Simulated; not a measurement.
All-electron atom: Hg19+ in [Kr] 4d10 4f12 5s2 5p1 (not the ground configuration).

Calculated with a radial shooting solver on a logarithmic mesh with Libxc functionals: scalar-relativistic Kohn-Sham, XLYP, spin-polarised, spherical densities, point nucleus; open shells are filled with parallel spins first (spin-orbit coupling, left out, can overturn this in heavy ions).

Energy parts (Ry):
total: -38972.3785
kinetic: 43799.0643
electron-nucleus: -94973.4399
Hartree: 12910.8921
exchange-correlation: -708.8949

Orbitals (lengths in bohr, moments of r in powers of bohr; r(max) is where P^2 peaks):
[
 {"orbital": "1s up", "occ.": "1", "eigenvalue (Ry)": "-6150.446", "r(max)": "0.01022"},
 {"orbital": "1s down", "occ.": "1", "eigenvalue (Ry)": "-6150.431", "r(max)": "0.01022"},
 {"orbital": "2s up", "occ.": "1", "eigenvalue (Ry)": "-1118.850", "r(max)": "0.05912"},
 {"orbital": "2s down", "occ.": "1", "eigenvalue (Ry)": "-1118.837", "r(max)": "0.05912"},
 {"orbital": "2p up", "occ.": "3", "eigenvalue (Ry)": "-969.4991", "r(max)": "0.04905"},
 {"orbital": "2p down", "occ.": "3", "eigenvalue (Ry)": "-969.4825", "r(max)": "0.04905"},
 {"orbital": "3s up", "occ.": "1", "eigenvalue (Ry)": "-291.8701", "r(max)": "0.1666"},
 {"orbital": "3s down", "occ.": "1", "eigenvalue (Ry)": "-291.7308", "r(max)": "0.1666"},
 {"orbital": "3p up", "occ.": "3", "eigenvalue (Ry)": "-248.7196", "r(max)": "0.1663"},
 {"orbital": "3p down", "occ.": "3", "eigenvalue (Ry)": "-248.5762", "r(max)": "0.1662"},
 {"orbital": "3d up", "occ.": "5", "eigenvalue (Ry)": "-203.4195", "r(max)": "0.1354"},
 {"orbital": "3d down", "occ.": "5", "eigenvalue (Ry)": "-203.3072", "r(max)": "0.1354"},
 {"orbital": "4s up", "occ.": "1", "eigenvalue (Ry)": "-90.15311", "r(max)": "0.3739"},
 {"orbital": "4s down", "occ.": "1", "eigenvalue (Ry)": "-89.91926", "r(max)": "0.3740"},
 {"orbital": "4p up", "occ.": "3", "eigenvalue (Ry)": "-75.83072", "r(max)": "0.3932"},
 {"orbital": "4p down", "occ.": "3", "eigenvalue (Ry)": "-75.60480", "r(max)": "0.3933"},
 {"orbital": "4d up", "occ.": "5", "eigenvalue (Ry)": "-58.90248", "r(max)": "0.3983"},
 {"orbital": "4d down", "occ.": "5", "eigenvalue (Ry)": "-58.67700", "r(max)": "0.3984"},
 {"orbital": "4f up", "occ.": "7", "eigenvalue (Ry)": "-40.14097", "r(max)": "0.3561"},
 {"orbital": "4f down", "occ.": "5", "eigenvalue (Ry)": "-39.89802", "r(max)": "0.3564"},
 {"orbital": "5s up", "occ.": "1", "eigenvalue (Ry)": "-38.20103", "r(max)": "0.7765"},
 {"orbital": "5s down", "occ.": "1", "eigenvalue (Ry)": "-37.95770", "r(max)": "0.7763"},
 {"orbital": "5p up", "occ.": "1", "eigenvalue (Ry)": "-33.37562", "r(max)": "0.8403"},
 {"orbital": "5p down", "occ.": "0", "eigenvalue (Ry)": "-33.13840", "r(max)": "0.8405"}
]

The highest occupied level is 5p up at -454.10 eV. Summed over all electrons, <r^2> = 9.504 bohr^2, which gives a Langevin (diamagnetic) susceptibility term of -7.53 x 10^-6 cm^3/mol.

The calculation behind this needed 0.27 s on one thread (processor not recorded).
